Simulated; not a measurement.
Q: Numerical settings for the americium ion Am+, [Rn] 5f7 7s1. Calculated with a radial shooting solver on a logarithmic mesh with Libxc functionals: scalar-relativistic Kohn-Sham, PBEsol, spin-unpolarised, spherical densities, finite nucleus; Fermi nuclear charge, rms radius 5.9048 fm. The defaults (mesh step 0.008 in ln r, mesh end at 40 bohr or more with all orbitals vanishing there, Anderson mixing 0.5 over 9 steps, residual threshold near 1e-9 with the energy settled to 1e-9 hartree or 1e-11 of itself, here a cap of 65 iterations) give E = -30358.620 hartree and 5f at -8.856 eV in 16 iterations. Run on one thread of a shared host, so times are rough (Arm Neoverse V1): 0.2 s of CPU time, 0.2 s wall, 16 iterations on 2398 mesh points. One setting is changed at a time: mesh step in ln r 0.005; mesh step in ln r 0.12; mesh step in ln r 0.02; residual threshold 1e-16; residual threshold 1e-13; mixing 0.05; linear mixing, mixing 0.5; linear mixing, mixing 0.8; mixing history 2; iteration cap 3. Which runs fail to converge, and which converge to a wrong energy?

A: Not converged within the cap: mesh step in ln r 0.12; residual threshold 1e-16; linear mixing, mixing 0.8; iteration cap 3. No run marked as converged misses the energy by more than 1 mhartree.
